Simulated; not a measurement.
All-electron atom: Md in [Xe] 4f14 5d10 5f13 6p6 7s2 6d2 (not the ground configuration). Method: non-relativistic Kohn-Sham, PBE, spin-polarised, spherical densities, point nucleus; open shells are filled with parallel spins first (spin-orbit coupling, left out, can overturn this in heavy ions); relativity is left out, which matters for an element this heavy; computed with a radial shooting solver on a logarithmic mesh with Libxc functionals.

Radial electron density D(r) = 4 pi r^2 rho(r):

| r (bohr) | D(r) (e/bohr) | spin D(r) |
|---|---|---|
| 0.002518 | 35.75 | 0.0000393 |
| 0.003496 | 56.60 | 0.0000573 |
| 0.004853 | 83.13 | 0.0000688 |
| 0.006683 | 109.8 | 0.0000465 |
| 0.009277 | 128.5 | -0.0000659 |
| 0.01288 | 130.4 | -0.000324 |
| 0.01774 | 123.3 | -0.000577 |
| 0.02462 | 132.7 | 0.000143 |
| 0.03418 | 169.9 | 0.00493 |
| 0.04707 | 191.1 | 0.0187 |
| 0.06534 | 171.0 | 0.0451 |
| 0.0907 | 175.3 | 0.0839 |
| 0.1249 | 186.9 | 0.168 |
| 0.1734 | 139.2 | 0.342 |
| 0.2407 | 143.4 | 0.343 |
| 0.3315 | 116.1 | 0.0212 |
| 0.4601 | 53.32 | 0.330 |
| 0.6388 | 55.26 | 1.17 |
| 0.8797 | 35.47 | 1.13 |
| 1.221 | 15.64 | 0.924 |
| 1.695 | 7.808 | 1.07 |
| 2.334 | 3.018 | 0.912 |
| 3.241 | 1.254 | 0.471 |
| 4.499 | 0.6388 | 0.123 |
| 6.195 | 0.1900 | 0.00535 |
| 8.6 | 0.02293 | -0.00301 |
| 11.94 | 0.0008545 | -0.000261 |

D(r) has 5 maxima, at r = 0.0113, 0.0463, 0.114, 0.263, 0.629 bohr, and minima at 0.0189, 0.0749, 0.195, 0.498 bohr, inside which lie 1.90, 11.37, 31.28, 61.93 electrons.

Cost: the calculation behind this needed 0.36 s on one thread of Arm Neoverse N1. The host was shared with other jobs, which can slow a run.
